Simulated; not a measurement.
Species: Lv. Configuration: [Rn] 5f12 6d10 7s2 7p6 (a chosen configuration; the ground configuration is not known). Method: Dirac Kohn-Sham, PBEsol, spin-unpolarised, spherical densities, point nucleus; open shells fill j = l - 1/2 first; computed with a radial shooting solver on a logarithmic mesh with Libxc functionals.

Normalised radial functions P(r) = r R(r) (large component), r in bohr:

r           6p3/2    7s1/2
0.001317   0.0065   0.0882
0.002129   0.0148   0.0964
0.00344    0.0327   0.0922
0.005515   0.0676   0.0646
0.008913   0.1299   0.0023
0.0144     0.2148  -0.0848
0.02328    0.2644  -0.1332
0.03732    0.1425  -0.0389
0.06031   -0.2069   0.1591
0.09747   -0.3078   0.0772
0.1563     0.2929  -0.2430
0.2525     0.2523   0.1034
0.4081    -0.6717   0.2166
0.6595     0.3339  -0.4841
1.057      1.1732   0.2309
1.709      0.4425   0.8931
2.762      0.0373   0.4101
4.427      0.0005   0.0549
7.155      0.0000   0.0014

6p3/2: eigenvalue -94.346 eV, 4 radial nodes at r = 0.0464, 0.129, 0.284, 0.599 bohr, <r> = 1.08 bohr, 90 % of the charge inside 1.52 bohr. 7s1/2: eigenvalue -26.339 eV, 6 radial nodes at r = 0.00904, 0.0411, 0.108, 0.233, 0.467, 0.964 bohr, <r> = 1.84 bohr, 90 % of the charge inside 2.63 bohr.

Cost: the calculation behind this took 0.31 s of wall time on one thread (processor not recorded).
